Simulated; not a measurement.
`[CH3][GeH]([NH2])[SiH3]` + HCl → `[CH3][GeH]([SiH3])[Cl]` + NH₃  (ligand exchange at a Ge–N bond)

Calculated with an electronic-structure code (gas phase, PBE0-D4/def2-TZVP geometries, no zero-point term in ΔE). CCSD(T)/CBS is the MP2 limit (def2-TZVPP, def2-QZVPP) plus CCSD(T) − MP2 in def2-TZVPP, frozen cores. This one scheme is used for every species. DFT in def2-TZVPP. For Ge outer-core shells are correlated without core-valence functions, which leaves a few kJ/mol of doubt a bond. Scalar relativity is left out up to krypton. Each species was taken in one conformer, which may not be the lowest.

`[CH3][GeH]([NH2])[SiH3]`:

Z-matrix (Å, degrees):
```
C
Ge 1 1.952
H 1 1.091 2 109.4
H 1 1.091 2 110.3 3 -119.6
H 1 1.091 2 110.7 3 120.3
N 2 1.854 1 106.6 3 55.1
Si 2 2.397 1 111.2 3 178.5
H 2 1.544 1 110.9 3 -58.9
H 6 1.011 2 113.5 1 -168.9
H 6 1.012 2 113.6 1 67.6
H 7 1.490 2 109.6 1 -60.5
H 7 1.490 2 112.2 1 59.6
H 7 1.489 2 110.6 1 -179.4
```

HCl:

Cartesian coordinates in Å:
```
Cl -0.540 -0.217 -0.264
H 0.540 0.217 0.264
```

`[CH3][GeH]([SiH3])[Cl]`:

Z-matrix (Å, degrees):
```
C
Ge 1 1.947
H 1 1.090 2 109.9
H 1 1.090 2 109.6 3 -119.9
H 1 1.092 2 110.0 3 120.1
Si 2 2.383 1 114.7 3 -54.8
Cl 2 2.177 1 106.5 3 61.6
H 2 1.541 1 111.0 3 175.6
H 6 1.488 2 109.7 1 -64.1
H 6 1.486 2 109.0 1 55.3
H 6 1.484 2 109.8 1 175.7
```

NH₃:

Cartesian coordinates in Å:
```
N -0.269 0.062 0.058
H -0.178 -0.847 -0.379
H 0.144 0.738 -0.573
H 0.303 0.047 0.894
```

(1) Is it downhill or uphill in electronic energy at CCSD(T)/CBS, and by how much? (An estimate is asked.)

(2) What do these levels give: revPBE-D4, r2SCANh, CCSD(T)/def2-SVP, SCS-MP2/def2-TZVPP, CCSD(T)/def2-TZVPP, HF/def2-QZVPP? (An estimate is asked.)

Largest T1 diagnostic among the species: 0.011.

## Answers

(1) The calculation gave: Downhill: ΔE = -82.4 kJ/mol.

(2) The calculation gave: revPBE-D4 -82.3, r2SCANh -86.5, CCSD(T)/def2-SVP -75.7, SCS-MP2/def2-TZVPP -80.7, CCSD(T)/def2-TZVPP -78.1, HF/def2-QZVPP -93.1 kJ/mol.

In def2-TZVPP, CCSD(T) changes the Hartree–Fock value by +14.8 kJ/mol (the triples alone add +1.1 kJ/mol) and MP2 changes it by +11.6 kJ/mol. At CCSD(T), def2-SVP lies +6.7 kJ/mol from the extrapolated value and def2-TZVPP +4.3 kJ/mol.

Wall-clock times of runs on species here (2 to 13 atoms): revPBE-D4/def2-TZVPP single point (4 runs), 0.2 to 3.6 s each on 2 to 4 threads; PBE0-D4/def2-TZVPP single point (4 runs), 0.2 to 6.5 s each on 2 to 4 threads; CCSD(T)/def2-SVP single point (4 runs), 0.1 to 12 s each on 2 to 4 threads; PBE0-D4/def2-TZVP relaxation (4 runs), 0.65 to 36 s each on 2 to 4 threads; MP2/def2-QZVPP single point (2 runs), 35 to 46 s each on 4 threads; CCSD(T)/def2-TZVPP single point (4 runs), 0.25 s to 5.5 min each on 2 to 4 threads. They ran on AMD EPYC 7R13 or Arm Neoverse V1 (where recorded). Some hosts were shared with other jobs. The program was a development build.
